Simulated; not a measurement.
Values are calculated unless marked as measured or tabulated.
Sg+, configuration [Rn] 5f14 6d3 7s2 (the NIST ground configuration).

Level of theory: Dirac Kohn-Sham, exchange-only PBE, spin-unpolarised, spherical densities, finite nucleus; open shells fill j = l - 1/2 first; Fermi nuclear charge, rms radius 5.97 fm (estimated from 0.836 A^(1/3) + 0.57 fm) (a radial shooting solver on a logarithmic mesh with Libxc functionals).

Energy parts (hartree):
| part | energy |
|---|---|
| total | -40738.5847 |
| kinetic | 54957.1280 |
| electron-nucleus | -109845.9664 |
| Hartree | 14771.9606 |
| exchange | -621.7069 |

Orbitals (lengths in bohr, moments of r in powers of bohr; r(max) is where P^2 peaks):
orbital  occ.  eigenvalue (hartree)    r(max)       <r^4>  small-component weight
1s1/2       2             -6068.228  0.006081   8.828e-08                1.79e-01
2s1/2       2             -1200.936   0.03845  0.00001101                4.35e-02
2p1/2       2             -1166.735   0.02596   5.923e-06                4.40e-02
2p3/2       4             -873.8103   0.03692  0.00001509                3.45e-02
3s1/2       2             -316.6059    0.1098   0.0003930                1.52e-02
3p1/2       2             -300.2405    0.1004   0.0003217                1.53e-02
3p3/2       4             -230.3188    0.1218   0.0006321                1.25e-02
3d3/2       4             -204.6609   0.09254   0.0003852                1.24e-02
3d5/2       6             -191.9132   0.09793   0.0004605                1.17e-02
4s1/2       2             -87.47946    0.2432    0.007494                5.83e-03
4p1/2       2             -79.64884    0.2377    0.007323                5.74e-03
4p3/2       4             -60.18016    0.2774     0.01318                4.66e-03
4d3/2       4             -47.91800    0.2636     0.01279                4.44e-03
4d5/2       6             -44.59951    0.2741     0.01483                4.20e-03
4f5/2       6             -28.45453    0.2262     0.01285                3.85e-03
4f7/2       8             -27.50227    0.2307     0.01377                3.76e-03
5s1/2       2             -21.38479    0.4889      0.1150                2.12e-03
5p1/2       2             -18.01119    0.4958      0.1288                2.01e-03
5p3/2       4             -12.70185    0.5726      0.2344                1.58e-03
5d3/2       4              -7.77869    0.5984      0.3352                1.35e-03
5d5/2       6              -7.00736    0.6214      0.3958                1.26e-03
6s1/2       2              -3.56501     1.001       2.460                5.54e-04
6p1/2       2              -2.47269     1.068       3.633                4.63e-04
6p3/2       4              -1.55228     1.277       8.255                3.10e-04
5f5/2       6              -1.41060    0.6978       1.390                8.00e-04
5f7/2       8              -1.27477    0.7124       1.584                7.63e-04
7s1/2       2              -0.48113     2.474       128.1                7.60e-05
6d3/2       3              -0.41902     1.661       50.75                1.39e-04
6d5/2       0              -0.36316     1.773       70.72                1.18e-04

The highest occupied level is 6d3/2 at -11.402 eV. Summed over all electrons, <r^2> = 72.86 bohr^2, which gives a Langevin (diamagnetic) susceptibility term of -57.7 x 10^-6 cm^3/mol. The density falls to 0.001 e/bohr^3 at r = 4.49 bohr. For comparison, the ionisation energy in NIST's Atomic Spectra Database is 17.1 eV (semi-empirical). In exact Kohn-Sham theory the highest level is minus the ionisation energy, but local and semilocal functionals leave it too shallow, through self-interaction and a potential that decays too fast; potentials with the right tail come closer.

Run on one thread of a shared host, so times are rough (Arm Neoverse N1): 0.28 s of CPU time, 0.28 s wall, 15 iterations on 2398 mesh points.

Beside tabulated values, note that spin-unpolarised runs miss the spin-polarisation part of the exchange energy of open shells.
